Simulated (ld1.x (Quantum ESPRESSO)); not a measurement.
## LDA (PZ) PAW dataset for hafnium (Hf), scalar-relativistic all-electron reference.

ld1.x (Quantum ESPRESSO) 7.5 input, shortened:

```
&input
   title='Hf', zed=72., rel=1, dft='PZ', iswitch=3,
   config='[Xe] 4f14 5d2.5 6s1.5 6p0'
 /
 &inputp
   pseudotype=3, lpaw=.true., tm=.true., lloc=-1, rcloc=1.80,
   nlcc=.false.,
   which_augfun='BESSEL', rmatch_augfun=1.35
 /
6
5S  1  0   2.00   0.00  1.45  1.95  0.0
6S  2  0   1.50   0.00  1.45  1.95  0.0
5P  2  1   6.00   0.00  1.75  2.15  0.0
6P  3  1   0.00   0.00  1.75  2.15  0.0
5D  3  2   2.50   0.00  2.65  3.35  0.0
5D  3  2   0.00   5.00  2.65  3.35  0.0
 &test
   configts(1)='5s2 5p6 5d2.5 6s1.5 6p0'
 /
```

All-electron outer shells of the reference configuration (LDA (PZ), scalar-relativistic, ld1.x):

```csv
shell,level (eV),outermost node (bohr),outermost maximum (bohr)
4d,-205.72,0.23,0.47
5s,-66.41,0.55,1.01
5p,-35.00,0.60,1.16
4f,-16.28,–,0.45
6s,-5.07,1.37,2.89
5d,-2.47,0.67,1.73
6p,-1.40,1.67,4.15
```

Question: Does the generator finish with these settings?

Answer: Yes, a potential is produced and its reference levels are reproduced.

Question: Is the overlap operator S = 1 + Σ q|β⟩⟨β| positive definite (Bessel basis up to 400 Ry)?

Answer: No: its lowest eigenvalue is -0.271, in the p channel, so the generalised eigenproblem breaks down once the basis is large enough.

Question: Tests: 5s2 5p6 5d2 6s2 6p0; 5s2 5p6 5d2 6s1 6p0; 5s2 5p6 5d2 6s0 6p0; 5s2 5p6 5d2 6s0 6p2; 5s2 5p6 5d2 6s0 6p1; 5s1 5p6 5d2 6s2 6p0; 5s2 5p6 5d2 6s1.5 6p0. Which has the largest error in its energy relative to the reference configuration, and how large is it?

Answer: 5s1 5p6 5d2 6s2 6p0, with -333 meV (all-electron minus pseudo) on +72.06 eV.

The ghost test of this file was not conclusive. Its overlap operator is not positive definite in a basis up to 400 Ry (lowest eigenvalue p -0.27), so the file is unfit for use: the generalised eigenproblem breaks down once the basis is large enough, and its test numbers describe a broken file.

Timing: the calculation behind this took 4.1 s on one thread (processor not recorded).
